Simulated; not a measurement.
U4+, configuration [Rn] 5f2.

Calculated with a radial shooting solver on a logarithmic mesh with Libxc functionals: scalar-relativistic Kohn-Sham, r2SCAN, spin-polarised, spherical densities, finite nucleus; open shells are filled with parallel spins first (spin-orbit coupling, left out, can overturn this in heavy ions); meta-GGA in the generalised Kohn-Sham scheme; Fermi nuclear charge, rms radius 5.8571 fm.

Energy parts (eV):
part                       energy
total                  -760890.39
kinetic                 893665.95
electron-nucleus      -1921568.16
Hartree                 279825.76
exchange-correlation    -12813.95

Orbitals (lengths in bohr, moments of r in powers of bohr; r(max) is where P^2 peaks; r(90%) holds 90 % of the orbital's charge):
[
 {"orbital": "1s up", "occ.": "1", "eigenvalue (eV)": "-116089.4", "<r^2>": "0.0002620", "r(max)": "0.008129", "r(90%)": "0.0253", "<1/r>": "122.6"},
 {"orbital": "1s down", "occ.": "1", "eigenvalue (eV)": "-116089.4", "<r^2>": "0.0002620", "r(max)": "0.008129", "r(90%)": "0.0253", "<1/r>": "122.6"},
 {"orbital": "2s up", "occ.": "1", "eigenvalue (eV)": "-21775.17", "<r^2>": "0.003912", "r(max)": "0.04830", "r(90%)": "0.0896", "<1/r>": "28.91"},
 {"orbital": "2s down", "occ.": "1", "eigenvalue (eV)": "-21775.18", "<r^2>": "0.003912", "r(max)": "0.04830", "r(90%)": "0.0896", "<1/r>": "28.91"},
 {"orbital": "2p up", "occ.": "3", "eigenvalue (eV)": "-18106.71", "<r^2>": "0.003497", "r(max)": "0.04127", "r(90%)": "0.0874", "<1/r>": "24.15"},
 {"orbital": "2p down", "occ.": "3", "eigenvalue (eV)": "-18106.71", "<r^2>": "0.003497", "r(max)": "0.04127", "r(90%)": "0.0874", "<1/r>": "24.15"},
 {"orbital": "3s up", "occ.": "1", "eigenvalue (eV)": "-5542.310", "<r^2>": "0.02502", "r(max)": "0.1366", "r(90%)": "0.217", "<1/r>": "10.67"},
 {"orbital": "3s down", "occ.": "1", "eigenvalue (eV)": "-5542.027", "<r^2>": "0.02502", "r(max)": "0.1366", "r(90%)": "0.217", "<1/r>": "10.67"},
 {"orbital": "3p up", "occ.": "3", "eigenvalue (eV)": "-4520.064", "<r^2>": "0.02684", "r(max)": "0.1394", "r(90%)": "0.228", "<1/r>": "9.328"},
 {"orbital": "3p down", "occ.": "3", "eigenvalue (eV)": "-4519.771", "<r^2>": "0.02684", "r(max)": "0.1394", "r(90%)": "0.228", "<1/r>": "9.328"},
 {"orbital": "3d up", "occ.": "5", "eigenvalue (eV)": "-3628.222", "<r^2>": "0.02238", "r(max)": "0.1141", "r(90%)": "0.214", "<1/r>": "8.645"},
 {"orbital": "3d down", "occ.": "5", "eigenvalue (eV)": "-3628.003", "<r^2>": "0.02238", "r(max)": "0.1141", "r(90%)": "0.214", "<1/r>": "8.645"},
 {"orbital": "4s up", "occ.": "1", "eigenvalue (eV)": "-1449.993", "<r^2>": "0.1156", "r(max)": "0.3044", "r(90%)": "0.457", "<1/r>": "4.649"},
 {"orbital": "4s down", "occ.": "1", "eigenvalue (eV)": "-1449.854", "<r^2>": "0.1156", "r(max)": "0.3044", "r(90%)": "0.458", "<1/r>": "4.649"},
 {"orbital": "4p up", "occ.": "3", "eigenvalue (eV)": "-1114.765", "<r^2>": "0.1347", "r(max)": "0.3251", "r(90%)": "0.497", "<1/r>": "4.098"},
 {"orbital": "4p down", "occ.": "3", "eigenvalue (eV)": "-1114.670", "<r^2>": "0.1347", "r(max)": "0.3251", "r(90%)": "0.497", "<1/r>": "4.097"},
 {"orbital": "4d up", "occ.": "5", "eigenvalue (eV)": "-774.7606", "<r^2>": "0.1473", "r(max)": "0.3283", "r(90%)": "0.529", "<1/r>": "3.699"},
 {"orbital": "4d down", "occ.": "5", "eigenvalue (eV)": "-774.6458", "<r^2>": "0.1473", "r(max)": "0.3283", "r(90%)": "0.529", "<1/r>": "3.698"},
 {"orbital": "4f up", "occ.": "7", "eigenvalue (eV)": "-415.0492", "<r^2>": "0.1473", "r(max)": "0.2861", "r(90%)": "0.549", "<1/r>": "3.352"},
 {"orbital": "4f down", "occ.": "7", "eigenvalue (eV)": "-414.8091", "<r^2>": "0.1473", "r(max)": "0.2861", "r(90%)": "0.549", "<1/r>": "3.352"},
 {"orbital": "5s up", "occ.": "1", "eigenvalue (eV)": "-353.4799", "<r^2>": "0.5000", "r(max)": "0.6346", "r(90%)": "0.944", "<1/r>": "2.084"},
 {"orbital": "5s down", "occ.": "1", "eigenvalue (eV)": "-352.6349", "<r^2>": "0.4986", "r(max)": "0.6339", "r(90%)": "0.942", "<1/r>": "2.089"},
 {"orbital": "5p up", "occ.": "3", "eigenvalue (eV)": "-250.1948", "<r^2>": "0.6336", "r(max)": "0.7038", "r(90%)": "1.07", "<1/r>": "1.804"},
 {"orbital": "5p down", "occ.": "3", "eigenvalue (eV)": "-248.9830", "<r^2>": "0.6313", "r(max)": "0.7028", "r(90%)": "1.07", "<1/r>": "1.808"},
 {"orbital": "5d up", "occ.": "5", "eigenvalue (eV)": "-139.7312", "<r^2>": "0.8805", "r(max)": "0.7951", "r(90%)": "1.28", "<1/r>": "1.501"},
 {"orbital": "5d down", "occ.": "5", "eigenvalue (eV)": "-138.1469", "<r^2>": "0.8776", "r(max)": "0.7937", "r(90%)": "1.28", "<1/r>": "1.505"},
 {"orbital": "5f up", "occ.": "2", "eigenvalue (eV)": "-40.0224", "<r^2>": "2.061", "r(max)": "1.038", "r(90%)": "2.06", "<1/r>": "0.9904"},
 {"orbital": "5f down", "occ.": "0", "eigenvalue (eV)": "-38.2893", "<r^2>": "2.093", "r(max)": "1.036", "r(90%)": "2.08", "<1/r>": "0.9867"},
 {"orbital": "6s up", "occ.": "1", "eigenvalue (eV)": "-85.8071", "<r^2>": "2.331", "r(max)": "1.343", "r(90%)": "2.04", "<1/r>": "0.9116"},
 {"orbital": "6s down", "occ.": "1", "eigenvalue (eV)": "-84.3522", "<r^2>": "2.362", "r(max)": "1.346", "r(90%)": "2.06", "<1/r>": "0.9046"},
 {"orbital": "6p up", "occ.": "3", "eigenvalue (eV)": "-59.2428", "<r^2>": "3.300", "r(max)": "1.577", "r(90%)": "2.44", "<1/r>": "0.7508"},
 {"orbital": "6p down", "occ.": "3", "eigenvalue (eV)": "-58.1703", "<r^2>": "3.349", "r(max)": "1.584", "r(90%)": "2.46", "<1/r>": "0.7437"}
]

The highest occupied level is 5f up at -40.022 eV. The density falls to 0.001 e/bohr^3 at r = 3.42 bohr. The electron density at the nucleus is 6.763e+06 e/bohr^3 (large components only). Summed over all electrons, <r^2> = 47.39 bohr^2, which gives a Langevin (diamagnetic) susceptibility term of -37.5 x 10^-6 cm^3/mol. For comparison, the ionisation energy in NIST's Atomic Spectra Database is 46 eV (theoretical). In exact Kohn-Sham theory the highest level is minus the ionisation energy, but local and semilocal functionals leave it too shallow, through self-interaction and a potential that decays too fast; potentials with the right tail come closer. Spin moment in Bohr magnetons: 2.

Time and hardware: the run behind this took 0.25 s of wall time on one thread (processor not recorded).
